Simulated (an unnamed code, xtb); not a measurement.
# Relative energy of two isomers of C4H6F3N

Structure X is `N[C@@H]1C[C@H]1C(F)(F)F`, a singlet and structure Y is `NC1(C(F)(F)F)CC1`, a singlet. Both are isolated molecules in the gas phase, relaxed with r2SCAN-D4/def2-SVP; the shapes shown needn't be the lowest conformers.

X (Å):

| atom | x (Å) | y (Å) | z (Å) |
| --- | --- | --- | --- |
| C | 0.3909 | -0.4768 | 0.3775 |
| C | -0.5916 | -0.8855 | -0.6687 |
| C | -1.1025 | -0.3368 | 0.6428 |
| C | -1.7821 | -1.2442 | 1.6076 |
| F | -1.7174 | -0.7704 | 2.8674 |
| F | -1.2219 | -2.4734 | 1.6139 |
| F | -3.0893 | -1.4098 | 1.3219 |
| N | 1.2545 | 0.6396 | 0.1599 |
| H | 0.8049 | 1.3413 | -0.4269 |
| H | 1.4845 | 1.0942 | 1.0437 |
| H | 0.8756 | -1.3014 | 0.9140 |
| H | -0.7036 | -0.2433 | -1.5480 |
| H | -0.7297 | -1.9530 | -0.8620 |
| H | -1.5212 | 0.6754 | 0.6474 |

Y (Å):

```xyz
14

C    -0.7354   -0.4652    0.4584
C    -0.7650   -1.1497    1.7979
C     0.4147    0.4641    0.1813
C     0.3477   -0.8722   -0.5031
F    -1.4674   -2.3011    1.7386
F     0.4600   -1.4513    2.2661
F    -1.3703   -0.3763    2.7243
N    -2.0145   -0.1242   -0.0823
H    -2.5123    0.4978    0.5559
H    -2.5856   -0.9631   -0.1921
H     1.1654    0.6023    0.9639
H     0.1630    1.3518   -0.4038
H     0.0504   -0.8943   -1.5542
H     1.0526   -1.6458   -0.1875
```

Task: Estimate E(Y) − E(X) at the level CCSD(T)/def2-SVP + ΔMP2/def2-TZVPP.

Result: Calculated at CCSD(T)/def2-SVP + ΔMP2/def2-TZVPP: E(Y) − E(X) = −3.9 kcal/mol, so structure Y lies lower.

Level by level:

```
                             level            geometry  E(Y) − E(X) (kcal/mol)  departure from the last row (kcal/mol)  job, with rough time for the two
                          GFN2-xTB            GFN2-xTB                      −0.4                                    +3.5                      optimisation
                         HF/STO-3G            GFN2-xTB                      −2.3                                    +1.6               single point, 1.3 s
      r2SCAN-D4/def2-SVP//GFN2-xTB            GFN2-xTB                      −4.8                                    −0.9               single point, 9.9 s
                r2SCAN-D4/def2-SVP  r2SCAN-D4/def2-SVP                      −4.6                                    −0.7                optimisation, 78 s
                       HF/def2-SVP  r2SCAN-D4/def2-SVP                      −3.9                                     0.0           part of the CCSD(T) run
                      MP2/def2-SVP  r2SCAN-D4/def2-SVP                      −5.4                                    −1.5           part of the CCSD(T) run
                  CCSD(T)/def2-SVP  r2SCAN-D4/def2-SVP                      −5.3                                    −1.4                      single point
CCSD(T)/def2-SVP + ΔMP2/def2-TZVPP  r2SCAN-D4/def2-SVP                      −3.9                                                     single point, 4.3 min
```

As drawn, both hold the same kinds of bond in the same numbers.

GFN2-xTB finds them nearly level. The largest departure from CCSD(T)/def2-SVP + ΔMP2/def2-TZVPP is that of GFN2-xTB, 3.5 kcal/mol. The last row adds to CCSD(T) the change of the MP2 difference between the two basis sets, here +1.4 kcal/mol.

With thermal terms from frequencies at re-optimised GFN2-xTB minima (ideal gas, soft modes damped towards free rotors, one conformer each, 298.15 K, 1 atm): on the last row, ΔE + ΔZPE = −4.0, ΔH = −4.0, ΔG = −3.8 kcal/mol.

The correlated steps freeze 8 core orbitals. Mirror images aren't counted in ΔG. Programs: unnamed code, xtb 6.7.1; the last row on 2 threads of AMD EPYC 7R43 64-Core Processor (Zen 3) on a shared host.
